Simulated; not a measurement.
Neutral francium inside a hard spherical wall (all orbitals vanish at R), configuration held at [Rn] 7s1 and not refilled when levels cross. Method: scalar-relativistic Kohn-Sham, LDA (Slater exchange, Perdew-Wang correlation), spin-unpolarised, spherical densities, finite nucleus; Fermi nuclear charge, rms radius 5.6951 fm; computed with a radial shooting solver on a logarithmic mesh with Libxc functionals. Eigenvalues in eV, with the zero of energy where the potential of the charges vanishes at infinity; a dash marks a level that is unbound or too diffuse for the functional's potential to be trusted. A positive occupied level is held by the wall or, in an anion where self-interaction has pushed it up, behind a barrier. The pressure on the wall is -dE/dV.

| R (bohr) | E (hartree) | kinetic (hartree) | e(5d) | e(6s) | e(6p) | e(7s) | e(7p, empty) | e(6d, empty) | pressure (GPa) |
|---|---|---|---|---|---|---|---|---|---|
| free | -24235.9368 | 27869.770 | -57.718 | -28.660 | -12.345 | -2.332 | -0.652 | -0.313 | 0 |
| 20 | -24235.9368 | 27869.770 | -57.717 | -28.659 | -12.345 | -2.331 | -0.643 | -0.306 | < 0.0001 |
| 12 | -24235.9352 | 27869.783 | -57.598 | -28.541 | -12.231 | -2.223 | -0.250 | -0.081 | 0.0185 |
| 8 | -24235.9095 | 27869.913 | -56.892 | -27.857 | -11.586 | -1.148 | 2.101 | 1.046 | 0.727 |
| 4 | -24234.8130 | 27874.755 | -48.169 | -20.562 | -4.044 | 21.739 | 35.596 | 14.776 | 214 |
| 3.5 | -24233.7048 | 27879.281 | -42.860 | -16.017 | 1.482 | 38.240 | 56.510 | 23.834 | 615 |
| 2 | -24204.5875 | 27982.444 | 14.063 | 62.648 | 102.69 | 284.64 | 337.75 | 163.09 | 40800 |
| 1.5 | -24127.8801 | 28222.011 | 104.79 | 242.76 | 315.66 | 705.42 | 791.79 | 409.45 | 310000 |

Run times: 8 timed runs behind this took 0.18 to 0.23 s of wall time each (median 0.2 s), on one thread (processor not recorded).
